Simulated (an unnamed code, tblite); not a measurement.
Removing and adding an electron: GeH3(NHEt) (C₂H₉GeN). Total charge 0; singlet. Geometry: r2SCAN-D4/def2-SVP. The unnamed code, gas phase; energy differences of separate SCF runs; the oxidised species was run as a doublet alone; the reduced species was run as a doublet alone.

```
atom   x (Å)   y (Å)   z (Å)
 Ge1   0.614   2.038  -0.434
  H2   0.746   2.612  -1.851
  H3  -0.504   2.741   0.352
  H4   1.949   2.237   0.329
  N5   0.111   0.279  -0.622
  C6  -0.060  -0.551   0.562
  C7  -0.795  -1.842   0.229
  H8   0.630  -0.212  -1.350
  H9   0.899  -0.798   1.071
 H10  -0.650   0.024   1.299
 H11  -1.772  -1.623  -0.228
 H12  -0.953  -2.455   1.131
 H13  -0.216  -2.450  -0.488
```

The xTB rows come from tblite.

```csv
level,−HOMO (eV),vertical IE (eV),−LUMO (eV),vertical EA (eV),HOMO–LUMO gap (eV),IE − EA (eV),remarks
GFN2-xTB,10.01,13.39,3.30,-0.16,6.71,13.56,–
PBE-D4/def2-TZVP,5.27,8.55,0.24,–,5.03,–,–
PBE-D4/def2-TZVPD,5.32,–,0.57,-1.03,4.74,–,HOMO above zero (-1 doublet)
r2SCAN-D4/def2-TZVP,5.54,8.54,-0.20,–,5.73,–,–
```

Estimate the rows for GFN1-xTB, r2SCAN-D4/def2-TZVPD, PBE0-D4/def2-TZVP, PBE0-D4/def2-TZVPD.


```tsv
level	−HOMO (eV)	vertical IE (eV)	−LUMO (eV)	vertical EA (eV)	HOMO–LUMO gap (eV)	IE − EA (eV)	remarks
GFN1-xTB	10.98	14.30	6.18	2.63	4.80	11.67	–
r2SCAN-D4/def2-TZVPD	5.56	–	0.03	-1.22	5.53	–	HOMO above zero (-1 doublet)
PBE0-D4/def2-TZVP	6.63	8.66	-0.58	–	7.21	–	–
PBE0-D4/def2-TZVPD	6.66	–	-0.14	-1.21	6.80	–	HOMO above zero (-1 doublet)
```

   A HOMO above zero means that the electron is unbound at that level or that self-interaction error raises the level; the energy of removing that electron tells which. Raw xTB energy differences between charge states are shifted by several eV; the methods need an empirical correction for them. A negative affinity means that the extra electron isn't bound; its size then hangs on the basis.

Timing (inputs of 13 atoms), wall time on Intel Xeon 6975P-C: PBE0-D4/def2-TZVP single point in the unnamed code (2 runs), 1.9 to 2.4 s each on 4 threads; PBE-D4/def2-TZVPD single point in the unnamed code (2 runs), 1.4 to 6 s each on 4 threads; r2SCAN-D4/def2-TZVPD single point in the unnamed code (2 runs), 2.4 to 11 s each on 4 threads. Each time covers all that its run computed. The hosts were shared, so the times are rough. The unnamed code was a development build.
